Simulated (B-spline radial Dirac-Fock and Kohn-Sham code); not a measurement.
## Diagram lines of Am⁷⁺

System: the Am⁷⁺ ion, [Xe] 4f14 5d10 5f3 6s2 6p5.

The computed values come from a radial B-spline solver: multi-electron Dirac-Fock with separately optimised hole states, Breit and Lamb-shift corrections added in first order. A line energy is the difference of two single-hole energies; the list is a selection of electric-dipole transitions between resolved j subshells. The model has no electron correlation.

| line | energy (keV) | wavelength (Å) |
| --- | --- | --- |
| K-N3 | 123.797 | 0.10015 |
| K-N2 | 123.519 | 0.10038 |
| K-M3 | 120.258 | 0.10310 |
| K-M2 | 119.218 | 0.10400 |
| K-L3 | 106.459 | 0.11646 |
| K-L2 | 102.018 | 0.12153 |
| L2-O4 | 22.833 | 0.54301 |
| L1-N3 | 22.641 | 0.54760 |
| L1-N2 | 22.363 | 0.55441 |
| L2-N4 | 22.062 | 0.56198 |
| L2-N1 | 21.322 | 0.58149 |
| L1-M3 | 19.103 | 0.64903 |
| L2-M4 | 18.850 | 0.65774 |
| L3-O5 | 18.403 | 0.67372 |
| L3-O1 | 18.139 | 0.68353 |
| L1-M2 | 18.063 | 0.68641 |
| L3-N5 | 17.672 | 0.70158 |
| L3-N4 | 17.622 | 0.70360 |
| L3-N1 | 16.881 | 0.73444 |
| L2-M1 | 16.809 | 0.73762 |
